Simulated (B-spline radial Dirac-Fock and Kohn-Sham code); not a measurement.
Z = 116 (livermorium), transition energy 101 keV. Method: a Dirac-Hartree-Slater potential of the neutral atom with a Latter tail (no hole, which puts coefficients of high multipoles low close above an edge), finite nucleus with surface currents. Computed with a radial atomic solver. The K shell is not open to conversion at this energy. Subshells that would emit electrons below 1 keV are left out.

Question: A pure transition shows α(L) = 100000, L1/L2 = 8.53 and L1/L3 = 0.115. What is its multipolarity?
A. M2
B. E2
C. M4
D. M1
E. M3
F. E3
G. E1
H. E4

Answer: C. For comparison, α(L), L1/L2, L1/L3 are E1 0.167, 0.643, 1.03; E2 79.9, 0.0770, 0.183; E3 1320, 0.0474, 0.149; E4 11800, 0.0362, 0.109; M1 46.9, 4.49, 673; M2 505, 9.31, 3.59; M3 7630, 9.40, 0.385.
